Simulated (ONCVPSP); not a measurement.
**Building the ONCV potential for uranium (PBE, scalar-relativistic).**

U (Z = 92), optimised norm-conserving Vanderbilt (ONCV), made with ONCVPSP 4.0.1 (PBE, scalar-relativistic). Core [Xe] 4f14 5d10, reference 5f3 6s2 6p6 6d1 7s1 (charge +1). Waves: 6s+7s: rc 2.30 bohr, ncon 4, nbas 9, qcut 5.8 1/bohr, 2 projectors; 6p: rc 3.10 bohr, ncon 4, nbas 7, qcut 4.3 1/bohr, 2 projectors, debl 3.5 Ha; 6d: rc 4.00 bohr, ncon 4, nbas 9, qcut 3.1 1/bohr, 2 projectors, debl 1 Ha; 5f: rc 2.00 bohr, ncon 4, nbas 9, qcut 7.3 1/bohr, 2 projectors, debl 0.3 Ha. Local part: polynomial inside 1.30 bohr (lpopt 4, dvloc0 0 Ha). Core correction: none.

In the p channel the program set the typed energies aside and used -1.077, 0.050 Ha. In the f channel the program set the typed energies aside and used -0.345, 0.250 Ha.

All-electron outer shells of the reference configuration (PBE, scalar-relativistic, ld1.x):

```csv
shell,level (eV),outermost node (bohr),outermost maximum (bohr)
5d,-105.03,0.43,0.80
6s,-53.94,0.78,1.35
6p,-29.31,0.89,1.61
5f,-9.38,0.44,1.05
7s,-9.29,1.74,3.33
6d,-7.87,1.07,2.35
```

Results:

- Cutoffs needed: 25 Ha and 42 Ha (the cutoffs (Ha) at which the residual kinetic energy of the hardest occupied pseudo-wave falls to 1 and 0.1 mHa per electron)
- Ghost test: ghosts flagged at negative energy: s at -12.2 eV; GHOST(+) flagged for d at 36.8 eV, p at 43.2 eV; a true bound ghost makes a file unfit for plane-wave use
- Largest excitation error: +50 meV (all-electron minus pseudo) for 5f3 6s2 6p6 6d0 7s0, out of 4 test configurations

Generation and tests took about 6.7 s on one core of a shared server CPU.
